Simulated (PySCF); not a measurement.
Caution: the restricted solution is unstable towards spin-unrestricted or complex orbitals, so a lower solution exists and this singlet may not be the ground state. This singlet lies 0.45 eV below the relaxed triplet at the level composite: frozen-core CCSD(T) with HF/cc-pVQZ and the correlation energy extrapolated as X^-3 from cc-pVTZ and cc-pVQZ, plus CCSDT(Q) minus CCSD(T) in cc-pVDZ.

# H2Si2, SMILES `[Si]=[SiH2]` (lower singlet) (charge 0, multiplicity 1)

Computed with PBE-D3(BJ)/def2-TZVP // B3LYP-D3(BJ)/def2-TZVP (PySCF 2.14.0).

The HOMO comes out as -5.08 eV and the dipole moment comes out as 0.14 D. The LUMO is -4.40 eV, the HOMO–LUMO gap is 0.67 eV and the total energy comes out as -579.7954 Ha. The cost comes out as about 7 core-seconds (a rough figure).

```xyz
4

Si     2.0622     0.0221     0.0095
Si    -0.1362    -0.0468    -0.0007
H     -0.9249    -1.3033    -0.0052
H     -1.0024     1.1576    -0.0037
```
Charge 0, spin multiplicity 1.
